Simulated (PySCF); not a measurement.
Proton affinity (−ΔH): calculation against experiment

Level of theory: ωB97X-D3(BJ)/def2-TZVP single points in PySCF, grid level 2; every species was optimised with PBE0-D3(BJ)/def2-SVP. ωB97X-D3(BJ) is ωB97X-V with D3(BJ) in place of VV10. Thermal corrections: PBE0-D3(BJ)/def2-SVP frequencies, unscaled, ideal gas at 298.15 K and 1 bar, quasi-RRHO entropy.

| molecule | computed / kJ/mol | measured / kJ/mol | difference |
| --- | --- | --- | --- |
| `C#C` (C2H2) | 655 | 641 | 14 |
| trifluoroacetic acid, `O=C(O)C(F)(F)F` (C2HF3O2) | 717 | 712 | 5 |
| arsine, `[AsH3]` (AsH3) | 771 | 748 | 23 |
| 2-butyne, `CC#CC` (C4H6) | 776 | 776 | 1 |
| 2-methyl-2-propanethiol, `CC(C)(C)S` (C4H10S) | 831 | 816 | 14 |
| methyl acrylate, `C=CC(=O)OC` (C4H6O2) | 836 | 826 | 10 |
| methylketene, `CC=C=O` (C3H4O) | 852 | 834 | 18 |
| methylhydrazine, `CNN` (CH6N2) | 911 | 899 | 13 |
| tert-butylamine, `CC(C)(C)N` (C4H11N) | 946 | 934 | 12 |
| 1-methylimidazole, `Cn1ccnc1` (C4H6N2) | 978 | 960 | 18 |

Measured values: NIST Chemistry WebBook, evaluated or the median of agreeing entries. Evaluated proton affinities, basicities and acidities carry uncertainties of about 8 kJ/mol, some more. Mean signed difference 12.9 kJ/mol, mean absolute 12.9 kJ/mol, over these rows.

**Question.** What do calculation and experiment give for methacrolein, `C=C(C)C=O` (C4H6O)?

**Answer.** Computed 823 kJ/mol, measured 809 kJ/mol.

Differences come from unrounded values, so a last digit can differ from that of the printed terms.

Cost: 11 timed runs behind this (inputs of 4 to 16 atoms) took 8.3 s to 14 min of wall time each (median 8 min), on one thread of various AMD EPYC, Arm Neoverse and Intel Xeon processors. The hosts were shared, so the times are rough.
